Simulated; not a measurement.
The numbers below are computed, except where a source is named.
Kinetic energies: the exact non-interacting value of the Kohn-Sham orbitals and orbital-free approximations, as 100 (|E| - |E exact|)/|E exact|, negative where the magnitude is too small. Species: Os3+ [Xe] 4f14 5d5; C2+ [He] 2s2; Eu [Xe] 4f7 6s2. Level of theory: non-relativistic Kohn-Sham, PBE, spin-polarised, spherical densities, point nucleus (a radial shooting solver on a logarithmic mesh with Libxc functionals). Every spin shell is full or empty, so the densities are truly spherical. Functionals are evaluated on that one density, not self-consistently.

| functional | Os3+ | C2+ | Eu |
|---|---|---|---|
| exact (hartree) | 16288.5 | 36.3762 | 10423.3 |
| Thomas-Fermi | -4.72 | -10.48 | -5.02 |
| TF + vW | +31.33 | +80.20 | +33.48 |
| TF + vW/9 | -0.72 | -0.41 | -0.74 |
| TF + vW/5 | +2.49 | +7.65 | +2.68 |
| LC94 | -0.01 | -0.39 | -0.01 |
| APBEK | +0.02 | -0.37 | +0.03 |
| revAPBEK | +0.16 | +0.42 | +0.19 |
| Thakkar | -0.79 | -0.19 | -0.73 |
| LKT | +16.21 | +51.83 | +17.47 |
| PG1 | +12.64 | +44.54 | +13.66 |
| DePristo-Kress | -0.22 | -1.78 | -0.20 |
| Ernzerhof | -0.50 | +1.58 | -0.50 |

Run times: 3 timed runs behind this took 0.2 to 0.61 s of wall time each, on one thread (processor not recorded).
